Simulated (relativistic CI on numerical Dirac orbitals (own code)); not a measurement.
Lr3+: computed level list

These numbers are calculated, not measured: Dirac-Coulomb-Breit CI, separate exchange-only KLI orbitals for each configuration, QED by a radiative potential, valence Slater integrals scaled by 0.85, P86 correlation energy added to each configuration (own radial code, finite nucleus).

CI space (outside the closed core [Xe] 4f14 5d10 6s2): 5f14.6p6, 5f13.6p6.7s, 5f13.6p6.6d, 5f14.6p5.6d, 5f13.6p6.7p, 5f13.6p6.5g, 5f13.6p6.8s, 5f13.6p6.7d, 5f13.6p6.6f, 5f14.6p5.6f, 5f13.6p6.8p, 5f14.6p5.7s, 5f13.6p6.9s, 5f13.6p6.8d, 5f13.6p6.7f, 5f13.6p6.9p, 5f14.6p5.7p, 5f14.6p5.8s, 5f14.6p5.7d. Double excitations out of closed p, d and f shells are left out; levels of such configurations are missing from the list, as are those of other unlisted configurations, and high levels can miss mixing partners.

| No. | Configuration | Term | J | E (cm⁻¹) | % | jj configuration (%) |
| --- | --- | --- | --- | --- | --- | --- |
| 1 | 5f14.6p6 | 1S | 0 | 0.0 | 100 | closed (100) |
| 2 | 5f13.6p6.6d | 3P° | 2 | 90476.4 | 84 | 5f7/2^7 6d3/2 (88) |
| 3 | 5f13.6p6.6d | 3H° | 5 | 95480.9 | 54 | 5f7/2^7 6d3/2 (98) |
| 4 | 5f13.6p6.6d | 3D° | 3 | 97921.4 | 37 | 5f7/2^7 6d3/2 (80) |
| 5 | 5f13.6p6.7s | 3F° | 4 | 98510.4 | 61 | 5f7/2^7 7s (61) |
| 6 | 5f13.6p6.7s | 1F° | 3 | 100845.9 | 43 | 5f7/2^7 7s (76) |
| 7 | 5f13.6p6.6d | 3H° | 6 | 101217.1 | 100 | 5f7/2^7 6d5/2 (100) |
| 8 | 5f13.6p6.7s | 3F° | 4 | 101250.3 | 32 | 5f7/2^7 6d3/2 (66) |
| 9 | 5f13.6p6.6d | 1D° | 2 | 103024.4 | 53 | 5f7/2^7 6d5/2 (88) |
| 10 | 5f13.6p6.6d | 3P° | 1 | 103417.9 | 71 | 5f7/2^7 6d5/2 (74) |
| 11 | 5f13.6p6.6d | 3F° | 4 | 106785.3 | 53 | 5f7/2^7 6d5/2 (90) |
| 12 | 5f13.6p6.6d | 1F° | 3 | 107309.5 | 40 | 5f7/2^7 6d5/2 (89) |
| 13 | 5f13.6p6.6d | 3G° | 5 | 107765.4 | 86 | 5f7/2^7 6d5/2 (98) |
| 14 | 5f13.6p6.6d | 3H° | 4 | 115742.5 | 82 | 5f5/2^5 5f7/2^8 6d3/2 (95) |
| 15 | 5f13.6p6.6d | 3P° | 0 | 116573.4 | 100 | 5f5/2^5 5f7/2^8 6d5/2 (100) |
| 16 | 5f13.6p6.6d | 3F° | 2 | 117622.5 | 42 | 5f5/2^5 5f7/2^8 6d3/2 (84) |
| 17 | 5f13.6p6.7s | 3F° | 3 | 120434.3 | 43 | 5f5/2^5 5f7/2^8 7s (79) |
| 18 | 5f13.6p6.7s | 3F° | 2 | 120858.5 | 75 | 5f5/2^5 5f7/2^8 7s (75) |
| 19 | 5f13.6p6.6d | 3D° | 1 | 122337.1 | 80 | 5f5/2^5 5f7/2^8 6d5/2 (87) |
| 20 | 5f13.6p6.6d | 3G° | 3 | 122914.3 | 62 | 5f5/2^5 5f7/2^8 6d3/2 (84) |
| 21 | 5f13.6p6.6d | 3H° | 5 | 123502.5 | 46 | 5f5/2^5 5f7/2^8 6d5/2 (99) |
| 22 | 5f13.6p6.6d | 1P° | 1 | 125172.8 | 85 | 5f5/2^5 5f7/2^8 6d3/2 (69) |
| 23 | 5f13.6p6.6d | 3F° | 2 | 125419.4 | 43 | 5f5/2^5 5f7/2^8 6d5/2 (87) |
| 24 | 5f13.6p6.6d | 3F° | 3 | 127863.5 | 43 | 5f5/2^5 5f7/2^8 6d5/2 (93) |
| 25 | 5f13.6p6.6d | 3G° | 4 | 128492.1 | 54 | 5f5/2^5 5f7/2^8 6d5/2 (97) |
| 26 | 5f13.6p6.7p | 3D | 3 | 148954.9 | 62 | 5f7/2^7 7p1/2 (99) |
| 27 | 5f13.6p6.7p | 3G | 4 | 149348.1 | 44 | 5f7/2^7 7p1/2 (100) |
| 28 | 5f13.6p6.7p | 3G | 5 | 169337.2 | 100 | 5f7/2^7 7p3/2 (100) |
| 29 | 5f13.6p6.7p | 3D | 2 | 169465.7 | 60 | 5f7/2^7 7p3/2 (89) |
| 30 | 5f13.6p6.7p | 3G | 3 | 169468.7 | 72 | 5f5/2^5 5f7/2^8 7p1/2 (80) |

Energies count from the lowest computed level; ° marks odd parity. Filled j subshells are mostly left out of the jj labels.

The mean weight of the leading LS term, summed over parents, in these 30 levels is 64 %, and that of the leading jj configuration (from the same eigenvectors) 88 %, so jj coupling describes them better and the LS labels are nominal.

Correlation outside the listed configurations is missing or only estimated: errors of thousands of cm⁻¹ between configurations and terms are usual at this charge. Rates and lifetimes follow the computed energies and can be off by large factors. The fine structure of a lone outer electron comes out too small, for d and f at times inverted, and misplaced configurations move strength between like terms.

LS names give the leading component of a level, which can be under half, so a name can repeat, a term be missing and a line seem to break the LS rules.

Cost: the calculation behind this took 4 s of wall time on one thread of AMD EPYC 7R43 (Zen 3). The host was shared with other jobs.
